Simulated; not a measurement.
Born–Oppenheimer molecular dynamics of BBrH₄O (7 atoms, charge 0, multiplicity 1). It starts at the highest image of a converged band, a first-order saddle point between two minima.

All numbers below come from RKS PBE/def2-SVP.

```json
{
  "ensemble": "NVE (velocity Verlet)",
  "time step": "0.5 fs",
  "steps asked": "200",
  "starting velocities drawn for": "100 K",
  "seed": "11150"
}
```

Frames 5 fs apart, positions in Å, forces in eV/Å.

Velocities at 0 fs (Å/ps):

```
B -1.59 -3.26 0.27
O 1.69 3.06 -1.31
H -4.16 -7.00 2.95
H -3.73 -5.33 3.34
H 7.44 4.21 -5.34
Br 0.07 -0.17 0.45
H -14.62 7.89 -18.68
```

```xyz
7
Properties=species:S:1:pos:R:3:forces:R:3 time_fs=0 energy_less_start_eV=0.000 T=100
B 0.016 0.038 0.173 0.00 -0.01 -0.02
O -0.068 -0.101 1.648 0.02 0.00 0.01
H -0.992 -0.251 1.926 -0.01 0.01 0.00
H 1.125 -0.140 -0.273 0.01 0.01 0.01
H -1.003 -0.160 -0.455 0.00 0.01 0.00
Br 0.102 2.441 0.508 0.00 0.01 0.00
H 0.069 1.228 1.613 0.00 -0.02 0.00
7
Properties=species:S:1:pos:R:3:forces:R:3 time_fs=5 energy_less_start_eV=0.026 T=59
B 0.010 0.021 0.175 0.27 -0.16 0.08
O -0.062 -0.087 1.642 -0.12 -0.48 -0.12
H -0.974 -0.278 1.929 -0.15 -0.02 0.06
H 1.117 -0.165 -0.260 0.11 0.04 -0.07
H -0.986 -0.141 -0.487 -0.21 -0.04 0.04
Br 0.102 2.440 0.510 0.00 0.62 -0.41
H 0.001 1.270 1.539 0.11 0.04 0.42
7
Properties=species:S:1:pos:R:3:forces:R:3 time_fs=10 energy_less_start_eV=0.030 T=54
B 0.008 0.001 0.178 0.14 -0.16 -0.16
O -0.060 -0.081 1.635 -0.65 -0.79 0.14
H -0.969 -0.307 1.938 0.30 0.08 -0.12
H 1.127 -0.179 -0.260 -0.12 0.07 -0.01
H -1.004 -0.131 -0.503 0.17 -0.05 0.29
Br 0.102 2.442 0.511 0.00 0.79 -0.42
H -0.043 1.321 1.554 0.17 0.07 0.29
7
Properties=species:S:1:pos:R:3:forces:R:3 time_fs=15 energy_less_start_eV=0.009 T=87
B 0.010 -0.022 0.180 0.16 0.05 0.44
O -0.064 -0.085 1.629 0.27 -0.61 -0.06
H -0.946 -0.330 1.937 -0.50 -0.13 0.10
H 1.119 -0.179 -0.267 0.07 0.01 -0.08
H -1.002 -0.135 -0.465 -0.19 -0.14 -0.08
Br 0.103 2.445 0.511 -0.03 0.60 -0.06
H -0.046 1.393 1.628 0.22 0.21 -0.26
7
Properties=species:S:1:pos:R:3:forces:R:3 time_fs=20 energy_less_start_eV=-0.040 T=162
B 0.015 -0.045 0.190 -0.30 -0.21 0.53
O -0.068 -0.100 1.623 -0.42 -1.02 0.10
H -0.968 -0.362 1.934 0.46 0.19 -0.26
H 1.121 -0.174 -0.289 -0.03 0.06 0.02
H -1.026 -0.169 -0.437 0.13 -0.08 -0.06
Br 0.103 2.451 0.510 0.02 0.95 -0.24
H -0.001 1.510 1.655 0.13 0.10 -0.09
7
Properties=species:S:1:pos:R:3:forces:R:3 time_fs=25 energy_less_start_eV=-0.101 T=256
B 0.014 -0.073 0.211 -0.29 -0.40 0.19
O -0.074 -0.129 1.618 0.67 -0.76 -0.23
H -0.962 -0.372 1.899 -0.58 -0.08 0.17
H 1.116 -0.156 -0.304 -0.11 0.07 0.17
H -1.025 -0.222 -0.424 0.19 -0.01 -0.03
Br 0.103 2.459 0.508 0.04 1.43 -0.81
H 0.076 1.642 1.677 0.08 -0.25 0.55
7
Properties=species:S:1:pos:R:3:forces:R:3 time_fs=30 energy_less_start_eV=-0.178 T=376
B 0.007 -0.109 0.236 0.00 -0.29 -0.32
O -0.076 -0.171 1.611 -0.53 -0.89 0.66
H -1.001 -0.377 1.877 0.47 0.15 -0.02
H 1.095 -0.123 -0.285 0.21 -0.01 0.09
H -0.992 -0.279 -0.425 -0.22 -0.03 -0.16
Br 0.104 2.471 0.505 0.01 0.73 0.30
H 0.172 1.741 1.781 0.05 0.35 -0.54
7
Properties=species:S:1:pos:R:3:forces:R:3 time_fs=35 energy_less_start_eV=-0.263 T=507
B 0.000 -0.152 0.253 0.14 -0.29 -0.85
O -0.081 -0.225 1.612 0.03 -0.52 0.53
H -1.003 -0.362 1.872 -0.26 -0.08 0.26
H 1.111 -0.092 -0.242 -0.03 -0.12 0.09
H -0.991 -0.341 -0.452 0.11 0.08 0.14
Br 0.104 2.486 0.502 -0.07 0.94 -0.24
H 0.281 1.899 1.798 0.08 0.00 0.07
7
Properties=species:S:1:pos:R:3:forces:R:3 time_fs=40 energy_less_start_eV=-0.326 T=604
B -0.004 -0.201 0.255 0.32 -0.18 0.06
O -0.088 -0.287 1.622 -0.36 -0.29 0.18
H -1.019 -0.361 1.911 0.16 -0.11 0.01
H 1.126 -0.089 -0.181 -0.04 -0.21 -0.08
H -0.977 -0.386 -0.457 -0.04 0.08 -0.02
Br 0.104 2.504 0.499 -0.11 0.80 -0.29
H 0.410 2.063 1.823 0.08 -0.09 0.14
7
Properties=species:S:1:pos:R:3:forces:R:3 time_fs=45 energy_less_start_eV=-0.349 T=640
B -0.002 -0.254 0.258 0.07 -0.15 0.83
O -0.099 -0.354 1.633 -0.13 -0.10 -0.26
H -1.019 -0.386 1.960 0.09 -0.15 -0.16
H 1.135 -0.134 -0.138 0.08 -0.20 -0.20
H -0.969 -0.411 -0.463 -0.06 0.08 -0.07
Br 0.104 2.524 0.494 0.15 0.43 0.58
H 0.549 2.210 1.859 -0.20 0.09 -0.72
7
Properties=species:S:1:pos:R:3:forces:R:3 time_fs=50 energy_less_start_eV=-0.397 T=714
B 0.003 -0.310 0.276 -0.01 -0.15 0.30
O -0.111 -0.422 1.641 0.39 -0.05 -0.30
H -1.018 -0.447 1.978 -0.35 -0.12 -0.08
H 1.152 -0.226 -0.136 -0.19 -0.15 0.00
H -0.970 -0.416 -0.477 0.19 0.10 0.20
Br 0.104 2.545 0.491 -0.30 0.51 -0.67
H 0.659 2.368 1.777 0.26 -0.15 0.56
7
Properties=species:S:1:pos:R:3:forces:R:3 time_fs=55 energy_less_start_eV=-0.437 T=777
B 0.008 -0.370 0.301 0.12 -0.09 -0.18
O -0.120 -0.492 1.646 -0.39 -0.19 0.51
H -1.051 -0.533 1.963 0.42 0.02 -0.28
H 1.139 -0.351 -0.138 0.09 -0.02 0.06
H -0.942 -0.398 -0.456 -0.22 0.04 -0.02
Br 0.104 2.568 0.487 0.19 0.29 0.33
H 0.804 2.500 1.762 -0.22 -0.04 -0.43
```

Of the whole run (100 fs, mean temperature of the second half 803 K): The conserved energy stayed within 0.035 meV per atom of its start (net change 0.006 meV per atom), so the integration is sound. The kinetic energy rose, since the run started high on the potential surface and went downhill. It ends in pieces (BH3O + BrH), so much of that is their flight and rotation, not heat. A run of 0.1 ps of so small a system gives no equilibrium averages. The orbitals stay closed-shell, which can raise the energy where a bond breaks towards radicals; this wasn't checked here.

The run took 9.4 min on 1 thread of Arm Neoverse N1, on a shared host, peak memory 0.14 GiB.
